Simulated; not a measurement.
Enthalpy of formation at 298 K: 5 cases among silanes and organosilanes, in kcal/mol, species as SMILES. Terms: spin-orbit terms left out; non-relativistic; frozen cores in correlated levels; 6-311+G** with 5d, 6d on Na to Ar; open shells spin-unrestricted; six Cartesian d functions in 6-31G* and its kin unless marked 5d; no dispersion term unless named. CBS(X,Y): correlation extrapolated as X^-3; Hartree-Fock from the larger set. Ab initio and DFT rows: single points at B3LYP-D3(BJ) geometries, with unscaled harmonic terms from B3LYP/6-31G* at its own minima, enthalpies of formation by atomisation with measured atoms.

Coupled cluster is a level with limits of its own, used here on species with T1 under 0.025 (0.045 for open shells) and stable references: (a) CCSD(T)/CBS(aug-cc-pV(T+d)Z,aug-cc-pV(Q+d)Z); (b) CCSD(T)/CBS(cc-pV(T+d)Z,cc-pV(Q+d)Z).

| species | atoms | coupled cluster | difference of HF/6-31G* | difference of PBE/STO-3G | difference of MP2/6-311+G** | difference of B3LYP/def2-TZVPD | difference of B2PLYP-D3(BJ)/def2-TZVPD (unnamed code + dftd3) |
|---|---|---|---|---|---|---|---|
| [SiH3]CC | 11 | -8.9 (a) | 215.0 | -257.3 | 48.1 | 6.1 | 9.8 |
| C=CC[SiH3] | 12 | 15.9 (a) | 260.9 | -274.8 | 51.4 | 6.5 | 8.9 |
| C[SiH](C)[SiH3] | 14 | -12.6 (a) | 272.0 | -351.3 | 66.6 | 11.7 | 13.7 |
| C(=C\C)/[SiH2]C | 15 | 0.0 (b) | 331.7 | -342.8 | 64.8 | 9.2 | 11.6 |
| CC([SiH3])(C)C | 17 | -18.9 (b) | 358.7 | -389.1 | 70.1 | 14.8 | 15.1 |

```json
[
 {"level": "HF/6-31G*", "cases": "5", "mean signed difference": "287.66", "mean absolute difference": "287.66", "median absolute difference": "272.00", "largest absolute difference": "358.7"},
 {"level": "PBE/STO-3G", "cases": "5", "mean signed difference": "-323.06", "mean absolute difference": "323.06", "median absolute difference": "342.80", "largest absolute difference": "389.1"},
 {"level": "MP2/6-311+G**", "cases": "5", "mean signed difference": "60.20", "mean absolute difference": "60.20", "median absolute difference": "64.80", "largest absolute difference": "70.1"},
 {"level": "B3LYP/def2-TZVPD", "cases": "5", "mean signed difference": "9.66", "mean absolute difference": "9.66", "median absolute difference": "9.20", "largest absolute difference": "14.8"},
 {"level": "B2PLYP-D3(BJ)/def2-TZVPD (unnamed code + dftd3)", "cases": "5", "mean signed difference": "11.82", "mean absolute difference": "11.82", "median absolute difference": "11.60", "largest absolute difference": "15.1"}
]
```

HF/6-31G* lies above in 5 of 5 cases and within 2 kcal/mol in 0; mean signed difference 287.66 kcal/mol, mean absolute 287.66 kcal/mol (249.30 over the 3 cases of up to 14 atoms, 345.20 over the larger). These figures hold for the species listed. A straight line through its differences against the number of atoms has a slope of 23.19 kcal/mol an atom.

How the rows were picked: cases drawn at random among the computed members of the class with clean coupled-cluster diagnostics. The batch they came from held 9 cases of this property in the class: 3 with a tabulated value, 5 with clean coupled cluster alone, 1 with neither, which enter no statistics. The levels are drawn from those run on every case listed, the commonest habits more often. No case is left out for the size of its miss. Left out are saddle points of the reference geometry, anions that the best level run finds unbound, excited spin states, species near biochemistry, 298 K rows of species without real B3LYP wavenumbers, cases with under five habitual levels, runs that failed or that the program found above a lower state of the same kind, table entries that another table contradicts, and a share of species set aside by lot.
